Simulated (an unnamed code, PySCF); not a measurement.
Molecule: difluoro(methoxy)borane, CH₃BF₂O, charge 0, multiplicity 1. 
Structure (B3LYP-D3(BJ)/def2-TZVP (unnamed code) minimum search):
SMILES: COB(F)F
```xyz
8

B      0.5203     0.0419    -0.1057
F      0.6107    -1.2756    -0.2944
F      1.6246     0.7613    -0.2492
O     -0.6252     0.6558     0.2181
C     -1.8617    -0.0378     0.3927
H     -2.2224     0.1546     1.4024
H     -2.5803     0.3556    -0.3254
H     -1.7443    -1.1109     0.2434
```

Quantity: vertical ionisation energy (to the doublet state of charge +1; each state is the SCF solution reached for its spin), in eV. Correlated levels leave the core frozen unless marked. UHF or UKS for open shells. Spin-orbit coupling is left out. No relativistic terms. Basis-set limits of correlation are two-point, X^-3; Hartree-Fock from the larger set.

```csv
level,program,vertical ionisation energy (eV)
HF/aug-cc-pVDZ,unnamed code,11.23
HF/aug-cc-pVTZ,unnamed code,11.21
HF/aug-cc-pVQZ,unnamed code,11.20
SVWN5/def2-TZVPD,unnamed code,11.89
PBE/def2-TZVPD,unnamed code,11.68
r2SCAN/def2-TZVPD,unnamed code,11.81
B3LYP/def2-TZVPD,unnamed code,12.04
PBE0/def2-TZVPD,unnamed code,12.00
BHLYP/def2-TZVPD,unnamed code,12.14
CAM-B3LYP/def2-TZVPD,unnamed code,12.19
wB97M-V/def2-TZVPD,unnamed code,12.14
wB97X-V/def2-TZVPD,unnamed code,12.16
B2PLYP/def2-TZVPD,unnamed code,12.18
MP2/aug-cc-pVDZ,unnamed code,12.61
RI-MP2/aug-cc-pVTZ,unnamed code,12.76
RI-MP2/aug-cc-pVQZ,unnamed code,12.83
"RI-MP2/CBS(aug-cc-pVTZ,aug-cc-pVQZ)",unnamed code,12.88
SCS-MP2/aug-cc-pVDZ,unnamed code,12.54
CCSD/aug-cc-pVDZ,unnamed code,12.21
CCSD(T)/aug-cc-pVDZ,unnamed code,12.21
```

For comparison, minus the highest occupied orbital energy (PySCF): 9.25 eV at B3LYP/def2-TZVPD, 13.52 eV at HF/def2-TZVPD, 11.08 eV at M06-2X/def2-TZVPD.
